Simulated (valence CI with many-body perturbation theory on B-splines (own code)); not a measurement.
Cf LXXVII in three bases

Calculated by configuration interaction combined with many-body perturbation theory (CI+MBPT): four valence electrons over a frozen Dirac-Fock core [Ar], a basis of 7 s, 7 p, 8 d, 6 f, 4 g, 1 h functions for each j, with the one-electron correlation potential Σ1, the two-electron term Σ2, the three-electron term Σ3, Breit, model QED; selected CI, second order for the rest, scaled by the run's own slope (own B-spline code, finite nucleus).

No measured spectrum was set against this ion. As an estimate, large intervals hold to a few tenths of a per cent, small ones and those within an open d or f shell to about a per cent. Only levels of the ground parity were solved; by the run's estimate the other parity begins above the list, which can be wrong where configurations are misplaced.

The reference run has the lowest level (3d3/2^4) J=0 and an ionisation energy of 10137.9 eV. Its largest variational space holds 9933 state functions.

Levels are named by their leading jj configuration (3d3/2^4 stands for four electrons in 3d with j = 3/2), which in mixed levels can hold well under half, so a name can repeat and another be missing.

Changed runs:
A. basis 6 s, 6 p, 5 d, 5 f, 1 g
B. basis 5 s, 5 p, 4 d, 4 f

Excitation energies of the reference run in cm⁻¹, and shifts in cm⁻¹:

| Level | Reference | A | B |
| --- | --- | --- | --- |
| (3d3/2^3 3d5/2) J=1 | 2095760 | -243 | -412 |
| (3d3/2^3 3d5/2) J=4 | 2213910 | +54 | +345 |
| (3d3/2^3 3d5/2) J=2 | 2279510 | -5.4 | +528 |
| (3d3/2^3 3d5/2) J=3 | 2311950 | +17 | +573 |
| Ionisation energy (eV) | 10137.9 | -0.077 | -0.13 |

Cost: 3 timed runs behind this took 11 to 16 s of wall time each, on one thread of Arm Neoverse V2. The hosts were shared, so the times are rough.
